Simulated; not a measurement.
Species: Sg I. Configuration: [Rn] 5f14 6d5 7s1 (not the ground configuration).

All-electron calculation, scalar-relativistic Kohn-Sham, r2SCAN, spin-unpolarised, spherical densities, finite nucleus; meta-GGA in the generalised Kohn-Sham scheme; Fermi nuclear charge, rms radius 5.97 fm (estimated from 0.836 A^(1/3) + 0.57 fm). Program: a radial shooting solver on a logarithmic mesh with Libxc functionals.

Energy parts (eV):
| part | energy |
|---|---|
| total | -1100953.87 |
| kinetic | 1394884.95 |
| electron-nucleus | -2878607.17 |
| Hartree | 399477.67 |
| exchange-correlation | -16709.31 |

Orbitals (lengths in bohr, moments of r in powers of bohr; r(max) is where P^2 peaks; r(90%) holds 90 % of the orbital's charge):
orbital  occ.  eigenvalue (eV)      <r>    r(max)  r(90%)
1s          2        -165869.3  0.01087  0.006074  0.0205
2s          2        -32919.48  0.04557   0.03812  0.0718
2p          6        -25654.95  0.04465   0.03432  0.0734
3s          2        -8695.644   0.1183    0.1093   0.174
3p          6        -6734.836   0.1262    0.1160   0.189
3d         10        -5396.890   0.1160   0.09582   0.179
4s          2        -2407.505   0.2529    0.2424   0.361
4p          6        -1769.939   0.2792    0.2664   0.402
4d         10        -1257.655   0.2884    0.2690   0.425
4f         14        -761.0438   0.2763    0.2286   0.421
5s          2        -583.9056   0.5077    0.4887   0.714
5p          6        -377.1355   0.5803    0.5522   0.822
5d         10        -195.8368   0.6619    0.6103   0.957
6s          2         -91.0467    1.085     1.001    1.54
6p          6         -40.4254    1.376     1.220    1.99
5f         14         -29.1932   0.8624    0.7019    1.33
7s          1          -6.5176    3.049     2.569    4.50
6d          5          -3.0810    2.424     1.744    3.90

The highest occupied level is 6d at -3.081 eV. Summed over all electrons, <r^2> = 85.23 bohr^2, which gives a Langevin (diamagnetic) susceptibility term of -67.5 x 10^-6 cm^3/mol. The electron density at the nucleus is 2.34e+07 e/bohr^3 (large components only).

Time and hardware: the calculation behind this took 0.13 s of wall time on one thread (processor not recorded).
